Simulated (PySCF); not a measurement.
**A survey of ¹⁵N NMR shifts**

Method: geometry: GFN2-xTB, NMR shieldings at PBE0/pcSseg-1/GIAO, in PySCF (gas phase, no relativistic terms, fast rotation and ring inversion assumed for equivalent nuclei, one computed conformer).

Shieldings were converted by a linear fit to measured shifts: ¹⁵N (scatter 6.3 ppm rms vs CH3NO2, solution or neat liquid). A few per cent of atoms miss by over 2 rms, more outside the fitted compound classes.

(1) Give the ¹⁵N shifts of `CS(=O)(=O)c1cnsc1`, `C[C@@H](N[SiH2][SiH2][SiH3])C(F)F`, `C[Si]1(C)C[C@@H](CN)CO1`.

(2) Order these by ¹⁵N shift, lowest first.
A. ClC[SiH2]c1ncccn1
B. CN1C[Si@@H](Cl)C[Si@H]1C
C. C/C=N\[SiH](C)C
D. C[C@@H]1C[Si@@H](C)N1

## Answers

(1) 
```
                         compound                         environment  δ (ppm)
                CS(=O)(=O)c1cnsc1  pyridine-type nitrogen of an azole    -71.0
C[C@@H](N[SiH2][SiH2][SiH3])C(F)F         nitrogen bonded to C, Si, H   -365.8
          C[Si]1(C)C[C@@H](CN)CO1                      amine nitrogen   -360.4
```

(2) B (-366.1 ppm, nitrogen bonded to 2 C, Si, in a 5-membered ring), D (-340.1 ppm, nitrogen bonded to C, Si, H, in a 4-membered ring), A (-69.4 ppm, pyridine-type ring nitrogen), C (-35.2 ppm, imine nitrogen).

Timing: 7 timed runs behind this (PBE0/pcSseg-1 NMR shielding; inputs of 14 to 24 atoms) needed 28 s to 2.1 min of wall time each (median 49 s), on one thread of various Arm Neoverse processors. The hosts were shared with other jobs, which can slow a run.
